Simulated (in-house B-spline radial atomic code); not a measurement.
Orbital energies and mean radii along the 8-electron series, configuration [He] 2s2 2p4. The effective charge is n√(-2ε), a non-relativistic measure. Computed with an all-electron radial atomic-structure program (B-spline basis): Dirac-Hartree-Fock, average of the configuration, finite nuclei.

| ion | Z | energy of 2p1/2 (Eh) | mean radius of 2p1/2 (bohr) | energy of 1s1/2 (Eh) | mean radius of 1s1/2 (bohr) | energy of 2s1/2 (Eh) | mean radius of 2s1/2 (bohr) | energy of 2p3/2 (Eh) | mean radius of 2p3/2 (bohr) | effective charge of 2p1/2 |
| --- | --- | --- | --- | --- | --- | --- | --- | --- | --- | --- |
| Es91+ | 99 | -1343.59 | 0.039352 | -5541.03 | 0.012174 | -1366.1 | 0.049292 | -1129.41 | 0.049935 | 103.68 |
| Fm92+ | 100 | -1379.89 | 0.038633 | -5680 | 0.011978 | -1402.75 | 0.048483 | -1154.32 | 0.049364 | 105.07 |
| Md93+ | 101 | -1417.05 | 0.037924 | -5821.9 | 0.011784 | -1440.25 | 0.047684 | -1179.53 | 0.048805 | 106.47 |
| No94+ | 102 | -1455.11 | 0.037223 | -5966.74 | 0.011593 | -1478.64 | 0.046896 | -1205.03 | 0.048256 | 107.89 |
| Lr95+ | 103 | -1494.08 | 0.036531 | -6114.41 | 0.011405 | -1517.89 | 0.046121 | -1230.84 | 0.047717 | 109.33 |
| Rf96+ | 104 | -1534.02 | 0.035846 | -6265.36 | 0.011219 | -1558.12 | 0.045354 | -1256.94 | 0.047189 | 110.78 |
| Db97+ | 105 | -1574.95 | 0.035169 | -6419.53 | 0.011034 | -1599.32 | 0.044597 | -1283.34 | 0.046671 | 112.25 |
| Sg98+ | 106 | -1616.93 | 0.034498 | -6576.99 | 0.010852 | -1641.53 | 0.043849 | -1310.05 | 0.046162 | 113.73 |
| Bh99+ | 107 | -1659.98 | 0.033835 | -6737.87 | 0.010672 | -1684.77 | 0.043111 | -1337.05 | 0.045662 | 115.24 |

**Question.** How does the screening of 2p1/2 change?

**Answer.** Z less the effective charge goes from -4.68 at Z = 99 to -8.24 at Z = 107.

Run times: 9 timed runs behind this needed 0.12 to 0.53 s of wall time each (median 0.38 s), on one thread (processor not recorded).
